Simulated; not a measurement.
Two members of one family (Cyclo-(X2SiNMe)n), computed with an electronic-structure code in the gas phase. The two geometries come from different levels. Binding counts from free atoms in the multiplicity of their measured ground term, without zero-point energy. A dash marks a value that wasn't run or was left out as unsound. The structures are stationary points that may keep the symmetry of their start. Remarks come from the PBE and PBE0 runs and from stability tests at other levels; not every state was tested. HOMO above LUMO (over both spins in singlets and doublets, within one spin in higher multiplets; at PBE or PBE0), or a gap under 0.15 eV within one spin, warns that the state may not be the lowest or that an electron is smeared out.

First: cyclo-(H2SiNMe)2 (singlet, charge 0, r2SCAN-D4/def2-SVP geometry).

```tsv
atom	x (Å)	y (Å)	z (Å)
Si1	1.020	0.672	-0.346
H2	2.016	0.247	-1.386
H3	1.486	2.000	0.170
N4	0.642	-0.526	0.878
C5	1.442	-1.231	1.853
Si6	-1.026	-0.653	0.363
H7	-2.053	-0.286	1.395
H8	-1.441	-1.981	-0.198
N9	-0.662	0.588	-0.821
C10	-1.440	1.221	-1.861
H11	0.809	-1.660	2.648
H12	2.158	-0.555	2.353
H13	2.025	-2.064	1.415
H14	-2.422	1.562	-1.487
H15	-0.925	2.114	-2.251
H16	-1.629	0.554	-2.725
```

```csv
level,HOMO (eV),LUMO (eV),gap (eV),vertical IE (eV),vertical triplet (eV),binding per atom (eV)
PBE-D4/def2-SVP,-5.00,-0.95,4.06,–,–,3.80
PBE-D4/def2-TZVP,-5.20,-1.33,3.87,8.03,4.00,3.80
r2SCAN-D4/def2-TZVP,-5.45,-0.98,4.47,–,4.18,3.75
PBE0-D4/def2-SVP,-6.39,-0.07,6.32,–,–,3.75
PBE0-D4/def2-TZVP,-6.52,-0.47,6.04,8.30,4.48,3.75
```

Remarks: gap within one spin near zero at PBE or PBE0 (+1 doublet), gap within one spin near zero at PBE or PBE0 (triplet).

Second: cyclo-(Cl2SiNMe)2 (singlet, charge 0, PBE-D4/def2-SVP geometry).

```xyz
16

Si   -0.138    1.229   -0.172
Cl    1.193    2.704    0.402
Cl   -1.720    2.204   -1.077
N     0.544   -0.092   -1.084
C     1.227   -0.189   -2.357
Si    0.151   -1.228    0.178
Cl   -1.136   -2.749   -0.369
Cl    1.762   -2.149    1.094
N    -0.578    0.083    1.067
C    -1.236    0.192    2.353
H     0.776    0.502   -3.100
H     1.136   -1.215   -2.772
H     2.310    0.052   -2.281
H    -2.039    0.958    2.320
H    -0.533    0.466    3.169
H    -1.718   -0.769    2.628
```

Estimate the same table for the second.


| level | HOMO (eV) | LUMO (eV) | gap (eV) | vertical IE (eV) | vertical triplet (eV) | binding per atom (eV) |
| --- | --- | --- | --- | --- | --- | --- |
| PBE-D4/def2-SVP | -5.72 | -1.21 | 4.50 | – | – | 4.07 |
| PBE-D4/def2-TZVP | -5.90 | -1.58 | 4.32 | 8.47 | 4.64 | 4.07 |
| r2SCAN-D4/def2-TZVP | -6.19 | -1.23 | 4.96 | – | 4.99 | 3.99 |
| PBE0-D4/def2-SVP | -7.17 | -0.29 | 6.88 | – | – | 3.99 |
| PBE0-D4/def2-TZVP | -7.26 | -0.63 | 6.63 | 8.85 | 5.29 | 4.00 |

Wall times with 16 atoms in the input: PBE-D4/def2-SVP single point (2 runs), 2.1 to 4.5 s each on 2 threads; PBE0-D4/def2-SVP single point (2 runs), 2.9 to 7.5 s each on 2 threads; PBE-D4/def2-TZVP single point (6 runs), 2.2 to 9 s each on 2 threads, plus one NVIDIA H100 GPU for 3 of the runs; PBE-D4/def2-SVP relaxation, 6.5 s on one NVIDIA H100 GPU, with 2 threads; PBE0-D4/def2-TZVP single point (6 runs), 2.9 to 42 s each on 2 threads, plus one NVIDIA H100 GPU for 3 of the runs; r2SCAN-D4/def2-TZVP single point (4 runs), 2.6 to 20 s each on 2 threads, plus one NVIDIA H100 GPU for 2 of the runs; r2SCAN-D4/def2-SVP relaxation, 13 s on 2 threads. They ran on 2 threads of AMD EPYC 7R13, plus one NVIDIA H100 GPU for 9 of the runs. The times give a sense of scale, and aren't a controlled comparison. The hosts and some GPUs were shared, so the times are rough. The program was a development build.
